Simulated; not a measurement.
An input meant for W(C5H4Me)2H2 (C₁₂H₁₆W) (charge 0, singlet).

```yaml
crystal:
  periodic: [false, false, false]
  atoms:
    - {symbol: W, position_ang: [-0.271655, -0.345317, -0.040199]}
    - {symbol: C, position_ang: [0.393752, -0.027321, 2.228967]}
    - {symbol: C, position_ang: [1.690518, 0.506953, 2.759818]}
    - {symbol: C, position_ang: [-0.774464, 0.750386, 1.907566]}
    - {symbol: C, position_ang: [-1.832848, -0.172673, 1.548522]}
    - {symbol: C, position_ang: [-1.305418, -1.519982, 1.617471]}
    - {symbol: C, position_ang: [0.064481, -1.404927, 2.040198]}
    - {symbol: H, position_ang: [2.542100, -0.137850, 2.469228]}
    - {symbol: H, position_ang: [1.656576, 0.550696, 3.869982]}
    - {symbol: H, position_ang: [1.890181, 1.528560, 2.383924]}
    - {symbol: H, position_ang: [-0.857912, 1.838229, 2.009036]}
    - {symbol: H, position_ang: [-2.870331, 0.099341, 1.325875]}
    - {symbol: H, position_ang: [-1.856503, -2.454119, 1.465763]}
    - {symbol: H, position_ang: [0.757643, -2.240613, 2.189831]}
    - {symbol: C, position_ang: [0.333652, 0.534754, -2.174432]}
    - {symbol: C, position_ang: [1.615224, 1.194046, -2.588403]}
    - {symbol: C, position_ang: [0.011668, -0.849027, -2.325529]}
    - {symbol: C, position_ang: [-1.347037, -1.076737, -1.911428]}
    - {symbol: C, position_ang: [-1.873977, 0.207109, -1.495505]}
    - {symbol: C, position_ang: [-0.826467, 1.198535, -1.639242]}
    - {symbol: H, position_ang: [1.833543, 2.079878, -1.961705]}
    - {symbol: H, position_ang: [1.545268, 1.530411, -3.645205]}
    - {symbol: H, position_ang: [2.471533, 0.497454, -2.508040]}
    - {symbol: H, position_ang: [0.702220, -1.616105, -2.694146]}
    - {symbol: H, position_ang: [-1.892691, -2.023289, -1.985620]}
    - {symbol: H, position_ang: [-2.905600, 0.407420, -1.185636]}
    - {symbol: H, position_ang: [-0.914279, 2.276734, -1.464266]}
    - {symbol: H, position_ang: [1.277612, 0.382359, 0.031497]}
    - {symbol: H, position_ang: [0.743230, -1.714907, -0.228313]}
basis:
  gaussian: {orbitals: def2-mTZVPP, final_grid: {core_spheres: 1, valence_spheres: 1, degree: 3}}
hamiltonian: {xc: {name: wB97M-V}}
scf: {omitted_lower_state_checks: [starts]}
```

```sh
$ dft run in.yaml --threads 2 --pin off --events-out ev --progress --plain --max-ram 32768MiB --backend cuda --devices 0, --max-vram 18GiB
```

Output, abridged:

```
Functional definition: wB97M-V
3498 factors; their error is unknown
746 factors; integrals over basis functions are off by at most 5.5e-6 eV
mean field evaluation 1: about -14516.1343 eV, gradient 6.7e1 eV
mean field evaluation 2: about -14520.5901 eV, gradient 5.2e1 eV
mean field evaluation 4: about -14526.8804 eV, gradient 3.3e0 eV
mean field evaluation 8: about -14502.6144 eV, gradient 6.1e1 eV
mean field evaluation 16: about -14531.3395 eV, gradient 9.1e-1 eV
mean field evaluation 32: about -14531.3851 eV, gradient 1.1e-4 eV
mean field -14531.38505571 eV, -534.0185510707 hartree, gradient 7.0e-5 eV, S^2 0.000000; 0 other end points of the search recorded, 0 dependent functions left out
reference -14531.38531293 eV, -534.0185605233 hartree; 51, 51 occupied and 293, 293 virtual orbitals, 3498 factors
Total energy: -14531.38531293 eV, -534.0185605233 hartree
Checks for a lower state left out: starts
```

In this input the integration grid is far too coarse. Self-consistency was reached. The result belongs to that input, not to the species as meant.

In the def2 sets W takes a core potential; there is no spin–orbit coupling.

Run time: the calculation behind this (29 atoms in its input) took 13 s of wall time on one NVIDIA H100 GPU, with 2 threads of AMD EPYC 7R13. The host and GPU were shared with other jobs. The program was a development build.
